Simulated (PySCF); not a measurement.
Electrostatic solvation of a mixed set.

Computed with PySCF at PBE0/pcSseg-1, non-relativistic, each on one gas-phase PBE0-D3(BJ)/def2-SVP geometry that isn't relaxed in the solvent. The solvent is an IEF-PCM continuum (van der Waals radii × 1.2). The model holds no explicit solvent molecules, cavitation or dispersion.

Question: Order them by E(solvent) − E(gas) in chloroform (ε = 4.711), most negative first (kcal/mol).
A. `[NH2:1][SiH:2]([NH2:3])[SH:4]` with H–N1–Si2–N3 161° and -57°, N1–Si2–N3–H 166° and -44°, N1–Si2–S4–H 93°
B. `[F:1][C:2]([F:3])=[C:4]([F:5])[PH2:6]` with C2–C4–P6–H 60° and -35°
C. `[BH3-][S+](C)C`
D. `[CH3:1][CH2:2][PH:3][CH2:4][CH2:5][C:6]([F:7])([F:8])[F:9]` with C1–C2–P3–C4 -80°, C2–P3–C4–C5 179°, P3–C4–C5–C6 70°

Answer: C (-5.4), A (-5.1), D (-3.1), B (-1.8).

| SMILES | charge | ΔE (kcal/mol) | polarisation term (kcal/mol) | HOMO shift (eV) | dipole gas (D) | dipole solvent (D) | atoms |
| --- | --- | --- | --- | --- | --- | --- | --- |
| [BH3-][S+](C)C | 0 | -5.4 | -6.3 | -0.08 | 4.89 | 5.89 | 13 |
| N[SiH](N)S | 0 | -5.1 | -5.5 | -0.09 | 1.77 | 2.10 | 10 |
| CCPCCC(F)(F)F | 0 | -3.1 | -3.4 | +0.05 | 2.72 | 3.21 | 19 |
| FC(F)=C(F)P | 0 | -1.8 | -2.1 | +0.14 | 1.65 | 2.00 | 8 |

The polarisation term is half the interaction of the solute with the induced surface charges.

Run times: 8 timed runs behind this (PBE0/pcSseg-1 NMR shielding; inputs of 8 to 19 atoms) needed 10 to 48 s of wall time each (median 14 s), on one thread of various Arm Neoverse and Intel Xeon processors (where recorded). Some hosts were shared with other jobs, which can slow a run.
